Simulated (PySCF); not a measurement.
## CfH2, quintet: data card

These are results of PySCF, UPBE0, basis Cf Stuttgart RSC 1997 with ECP60, H def2-TZVP (scalar-relativistic core potentials, no spin–orbit coupling, density fitting), not measurements.

The structure is a minimum.

Coordinates in bohr (charge 0 multiplicity 5):
```
Cf    0.0000    0.0000   -0.0148
H     3.1097    0.0000    2.2482
H    -3.1097    0.0000    2.2482
```

- Point group: C2v
- Bond lengths: Cf–H 2.035 Å (×2)
- Bond angles: H–Cf–H 107.9°
- Heat capacity Cp at 298.15 K: 39.4 J/(mol K)
- Entropy at 298.15 K and 1 bar (electronic part: spin only): 256.9 J/(mol K)
- Zero-point energy: 18.9 kJ/mol
- Lowest empty level (α): -1.50 eV
- Rotational symmetry number: 2
- Highest occupied level (β): -4.32 eV
- Enthalpy at 298.15 K above 0 K: 10.50 kJ/mol
- Spin squared ⟨S²⟩: 6.044
- Rotational constants: 5.879, 3.089, 2.025 cm⁻¹
- Dipole moment: 5.50 D
- Principal polarisabilities: 28.8, 55.8, 74.4 bohr³
- Principal quadrupole moments (Buckingham, traceless) about the centre of mass: -11.75, 0.01, 11.74 D Å

Harmonic modes (masses in u: Cf 251.080, H 1.008):
```
ω (cm⁻¹)  IR (km/mol)     type
     531         76.5     bend
    1312          472  stretch
    1318          634  stretch
```

Charges (e):
| atom | Mulliken | Löwdin | polar tensor | spin (Mulliken) | Mayer order to Cf1 |
| --- | --- | --- | --- | --- | --- |
| Cf1 | 0.73 | 0.61 | 1.05 | 4.04 | – |
| H2 | -0.36 | -0.30 | -0.53 | -0.02 | 0.81 |
| H3 | -0.36 | -0.31 | -0.52 | -0.02 | 0.81 |

Mulliken populations on Cf1 (electrons outside its core potential): s 4.83, p 12.05, d 10.49, f 9.90.

Outer orbital energies (eV). α occupied: -7.26, -7.23, -7.20, -7.07, -6.56, -6.43, -6.10, -5.65; empty: -1.50, -0.13, -0.13, -0.05. β occupied: -23.00, -22.89, -22.83, -6.85, -5.84, -4.75, -4.60, -4.32; empty: -1.29, -0.11, -0.09, -0.03.

Formally Cf is in oxidation state +2, with 10 electrons left for the f, d and s shells; the Mulliken f population is 9.90 and the spin on Cf 4.04.

The spin densities have lower symmetry than the nuclear frame, so modes carry no symmetry labels. This need not be the most stable arrangement of these atoms. With open d or f shells other occupations or spin states may lie lower. The pruned grid is coarse for the open f shell: energies are uncertain by about 2 kJ/mol and soft modes are noisy. No spin–orbit coupling is included, which matters more the heavier the element.

The final relaxation and frequency run took roughly 9 core-minutes on a shared host.
